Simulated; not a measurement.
V+, configuration [Ar] 3d4 (the NIST ground configuration). Method: Dirac Kohn-Sham, PBE, spin-unpolarised, spherical densities, point nucleus; open shells fill j = l - 1/2 first; computed with a radial shooting solver on a logarithmic mesh with Libxc functionals.

Normalised radial functions P(r) = r R(r) (large component), r in bohr:

r	2p1/2	3d5/2
0.002183	0.0026	0.0000
0.00282	0.0040	0.0000
0.003613	0.0062	0.0000
0.004668	0.0097	0.0000
0.005981	0.0151	0.0000
0.007726	0.0238	0.0000
0.009901	0.0372	0.0001
0.01279	0.0586	0.0001
0.01639	0.0908	0.0003
0.02117	0.1412	0.0006
0.02735	0.2171	0.0012
0.03505	0.3237	0.0025
0.04527	0.4782	0.0049
0.05801	0.6784	0.0095
0.07494	0.9378	0.0183
0.09603	1.2266	0.0334
0.124	1.5263	0.0604
0.159	1.7583	0.1028
0.2053	1.8589	0.1698
0.2652	1.7538	0.2647
0.3399	1.4496	0.3823
0.4391	1.0037	0.5194
0.5626	0.5737	0.6469
0.7268	0.2489	0.7437
0.9314	0.0811	0.7758
1.203	0.0170	0.7377
1.542	0.0023	0.6467
1.991	0.0002	0.5210
2.572	0.0000	0.3849
3.297	0.0000	0.2584
4.258	0.0000	0.1479
5.457	0.0000	0.0706

2p1/2: eigenvalue -510.04 eV, 0 radial nodes, <r> = 0.272 bohr, 90 % of the charge inside 0.448 bohr. 3d5/2 (empty): eigenvalue -8.935 eV, 0 radial nodes, <r> = 1.56 bohr, 90 % of the charge inside 2.81 bohr.

Time and hardware: the calculation behind this took 0.13 s (wall time) on one thread of Arm Neoverse N1. The host was shared with other jobs, which can slow a run.
